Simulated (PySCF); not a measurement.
All values below come from PBE-D3(BJ)/def2-TZVP // PBE0-D4/def2-TZVP (PySCF). Isolated molecules, 0 K electronic values unless said otherwise. One relaxed conformer stands for a flexible species; it need not be the lowest. 

Reference species (SMILES): `B[C@@H](C)O` (neutral, multiplicity 1).

```yaml
LUMO: -2.62 eV
HOMO–LUMO gap: 3.52 eV
```

Changed species: `CBCO` (C–B–C–O torsion -179°, B–C–O–H torsion -1°).

### Question
Give the shifts of the LUMO and HOMO–LUMO gap.

### Answer
the LUMO rises by 0.62 eV, to -2.00 eV; the HOMO–LUMO gap goes up by 0.59 eV, to 4.11 eV.
